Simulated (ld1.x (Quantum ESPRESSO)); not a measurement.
**Plane-wave convergence, ultrasoft potential for fluorine (F)**

* Element: F
* Generator: ld1.x (Quantum ESPRESSO) 7.5
* Type: ultrasoft
* Functional: PBEsol
* Relativity: scalar-relativistic
* Frozen core: [He]
* Valence charge: 7
* Reference configuration: 2s2 2p5
* Partial waves: 2s (bound): rcut 0.50, rcutus 0.60 bohr; 2s channel at 2.8 Ry: rcut 0.50, rcutus 0.60 bohr; 2p (bound): rcut 1.50, rcutus 1.60 bohr; 2p channel at 3.65 Ry: rcut 1.50, rcutus 1.60 bohr; 3d channel at 0.2 Ry: rcut 1.25, rcutus 1.65 bohr
* Local potential: all-electron potential smoothed inside 1.20 bohr (lloc = -1)
* Core correction: a·sin(br)/r model core, default radius (core density twice the valence density)
* Augmentation charge: PSQ, radius 0.35 bohr

The pseudo-atom Hamiltonian at the reference potential is diagonalised in spherical Bessel functions j_l(qr) that vanish at 20 bohr, with q² up to the cutoff. All-electron valence levels (Ry): 2s -2.1844, 2p -0.8123.

How do the lowest levels (Ry) of each channel move with the cutoff, and are there ghosts?

```csv
cutoff (Ry),s #1,s #2,p #1,d #1,f #1,Σ f·Δε (mRy)
8,-1.8584,0.0000,0.0187,0.0807,0.1213,4807.3
15,-1.9244,-0.0015,-0.2302,0.0807,0.1213,3430.3
30,-1.9673,-0.0021,-0.8117,0.0807,0.1213,437.1
45,-2.0616,-0.0036,-0.8121,0.0807,0.1213,246.5
60,-2.1298,-0.0048,-0.8123,0.0807,0.1213,109.4
90,-2.1766,-0.0056,-0.8123,0.0807,0.1213,15.6
140,-2.1839,-0.0057,-0.8123,0.0807,0.1213,1.0
200,-2.1842,-0.0057,-0.8123,0.0807,0.1213,0.5
400,-2.1844,-0.0057,-0.8123,0.0807,0.1213,0.0
```

Result: no extra level below or beside the all-electron valence levels (s, p, d, f tested); 10 mRy is reached at 100 Ry and 1 mRy at 160 Ry.

The calculation behind this took 0.99 s (wall time) on one thread (processor not recorded).
